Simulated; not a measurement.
Input:
A basis named .json is the Basis Set Exchange file of that set.

Input:
```yaml
crystal:
  periodic: [false, false, false]
  atoms:
    - {symbol: Rb, position_ang: [-0.00000000, -0.00000000, -2.05688587]}
    - {symbol: I, position_ang: [0.00000000, 0.00000000, 1.43593919]}
basis:
  gaussian:
    orbitals: def2-QZVPP.json
total_charge: -1
magnetization: {spin_polarized: true, initial_magnetization: 1}
correlation: {method: ccsd_t, electrons: outside_noble_gas}
```

### Question
Predict the final energy.

### Answer
-320.76994 Eh (CCSD(T)/def2-QZVPP). The basis has 145 functions.
